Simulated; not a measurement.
Reactions of C6H14 (`CCCCCC`).

Gas-phase electronic energies from the program, PBE0-D4/def2-TZVP geometries. CBS: MP2 limit from def2 TZ/QZ plus the TZ coupled-cluster correction, frozen cores. This one scheme is used for every species. Functionals use def2-TZVPP. For Br, Ge outer-core shells are correlated without core-valence functions, which leaves a few kJ/mol of doubt a bond. Scalar relativity is left out up to krypton. One conformer a species, not always the lowest.

```
                                                reaction  MP2/CBS(def2) (eV)  ωB97X-V (eV)  r2SCAN-D4 (eV)  B2PLYP (eV)
                 `CCCCCC` + `CCNC` → `CCN(C)C` + `CCCCC`                0.18          0.17            0.16         0.16
               `CCCCCC` + `CC(C)N` → `CCCCNC(C)C` + `CC`                0.33          0.25            0.25         0.25
           `CCCCCC` + `CCC(=O)O` → `CCOC(=O)CC` + `CCCC`                0.34          0.24            0.22         0.20
                      `CCCCCC` + CH₃SH → `CCCCSC` + `CC`               -0.08         -0.05           -0.09        -0.09
`CCCCCC` + `C[CH2][Ge][OH]` → `C[CH2][Ge][O]C` + `CCCCC`                0.56          0.47            0.47         0.42
                         `CCCCCC` + H₂O → `CCCCCO` + CH₄                0.46          0.29            0.28         0.27
             `CCCCCC` + `CO[Si]C` → `CC[Si]OC` + `CCCCC`                0.13          0.13            0.12         0.10
           `CCCCCC` + `C#CCCCCC` → `C#CCCCCCCC` + `CCCC`               -0.01         -0.03           -0.03        -0.06
                        `CCCCCC` + HBr → `CCBr` + `CCCC`                0.03          0.03           -0.01        -0.06
             `CCCCCC` + `CCC(C)C` → `CCCCC(C)CC` + `CCC`               -0.01         -0.01           -0.01        -0.01
```

Give the CCSD(T)/CBS values in the same order. (Estimate.)

The program gave: 0.18, 0.30, 0.28, -0.05, 0.51, 0.40, 0.12, -0.03, 0.04, -0.01 eV.

Largest T1 diagnostic: 0.014, for `C[CH2][Ge][O]C`.

Wall times of runs on species here (2 to 26 atoms): PBE0-D4/def2-TZVPP single point (26 runs), 0.2 to 21 s each on 2 to 6 threads, plus one NVIDIA H100 GPU for 11 of the runs; PBE0-D4/def2-TZVP vibrational analysis (16 runs), 0.8 s to 3.3 min each on 2 to 4 threads, plus one NVIDIA H100 GPU for 2 of the runs. They ran on various AMD EPYC, Arm Neoverse and Intel Xeon processors (where recorded). Some hosts and some GPUs were shared with other jobs. The program was a development build.
